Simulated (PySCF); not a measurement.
[Rh(NCH)4]2+: what the settings change

[Rh(NCH)4]2+: Rh(II) (d7), charge +2. The structure is a PBE0-D3(BJ)/def2-SVP, IEF-PCM water geometry optimised for multiplicity 2; coordination square planar, point group D4h, metal–donor distances 1.98 Å.

The d shell alone is too small an active space for [Rh(NCH)4]2+ (an active orbital has only 0.62 squared overlap with the free ion's shell): its levels, fitted parameters, g values and moments show what this model gives and aren't sound predictions.

```
13

Rh    0.000    0.000    0.000
N     1.982    0.000    0.000
C     3.128    0.000    0.000
H     4.216    0.000    0.000
N    -1.982    0.000    0.000
C    -3.128    0.000    0.000
H    -4.216    0.000    0.000
N     0.000    1.982    0.000
C     0.000    3.128    0.000
H     0.000    4.216    0.000
N     0.000   -1.982    0.000
C     0.000   -3.128    0.000
H     0.000   -4.216    0.000
```

Method (PySCF 2.14, density fitting): CASSCF(7,5) with orbitals averaged over all microstates of the shell, strongly contracted NEVPT2 on the averaged canonical orbitals; basis x2c-TZVPall on the metal, x2c-SVPall elsewhere; spin-free X2C; IEF-PCM water; spin-orbit coupling by state interaction with the mean-field operator over all roots.

Base run: NEVPT2 ground state 2A1g, next 2Eg at 5632, then 2B2g at 13254 cm⁻¹, B(CASSCF) 771, ζ 1171 cm⁻¹, g 1.921 2.863 2.863, μeff(300 K) 2.34 μB.

**Question.** What happens with the basis x2c-TZVPall on all atoms?

**Answer.** NEVPT2 ground state 2A1g, next 2Eg at 5519, then 2B2g at 12881 cm⁻¹, B(CASSCF) 772, ζ 1171 cm⁻¹, g 1.919 2.873 2.873, μeff(300 K) 2.35 μB. It took 100 s against 37 s on a shared host of the same kind.

**Question.** What happens with orbitals averaged over the highest spin alone?

**Answer.** NEVPT2 ground state 2A1g, next 2Eg at 5679, then 2B2g at 13408 cm⁻¹, B(CASSCF) 786, ζ 1181 cm⁻¹, g 1.923 2.872 2.872, μeff(300 K) 2.35 μB.

Hardware used for the timed runs behind this: one thread of Arm Neoverse V1. The machines were shared with other jobs.
